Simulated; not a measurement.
Reactions of `CO[SiH2]S[SiH2]OC`.

Gas-phase electronic energies from the program, PBE0-D4/def2-TZVP geometries. CCSD(T)/CBS is the MP2 limit (def2-TZVPP, def2-QZVPP) plus CCSD(T) − MP2 in def2-TZVPP, frozen cores. This one scheme is used for every species. Functionals use def2-TZVPP. B3LYP here is the variant with VWN-RPA as its local correlation; programs differ in this. Triplets are unrestricted, without spin–orbit coupling. Each species was taken in one conformer, which may not be the lowest.

```csv
reaction,r2SCAN-D4 (kcal/mol),PBE0-D4 (kcal/mol),PBE-D4 (kcal/mol),B3LYP-D4 (kcal/mol)
`CO[SiH2]S[SiH2]OC` + `[CH3][AlH2]` → `CO[SiH2][AlH][CH3]` + `CO[SiH2]S`,19.4,18.1,16.8,19.9
`CO[SiH2]S[SiH2]OC` + `[SiH3]S` → `CO[SiH2]S[SiH3]` + `CO[SiH2]S`,-0.6,-0.6,-0.7,0.0
`CO[SiH2]S[SiH2]OC` → `[CH2]` (triplet) + `CO[SiH2]S[SiH2]O`,81.8,86.7,88.7,87.3
`CO[SiH2]S[SiH2]OC` + CH₃NH₂ → `CN[SiH2]OC` + `CO[SiH2]S`,2.1,2.8,3.0,1.6
`CO[SiH2]S[SiH2]OC` + CH₃OH → `CO[SiH2]OC` + `CO[SiH2]S`,-8.8,-6.9,-6.4,-9.3
```

Problem. Give the CCSD(T)/CBS values in the same order. (Best estimate.)

Solution. The program gave: 19.8, -0.7, 87.0, 1.5, -9.2 kcal/mol.

Largest T1 diagnostic: 0.012, for `CO[SiH2]S[SiH2]O`.

Wall-clock times of runs on species here: CCSD(T)/def2-QZVPP single point (4 runs), 5.5 s to 6.2 min each. They ran on 2 threads of AMD EPYC 7R13 (where recorded), plus one NVIDIA H100 GPU for one of the runs. Some shared hosts and GPUs; development build.
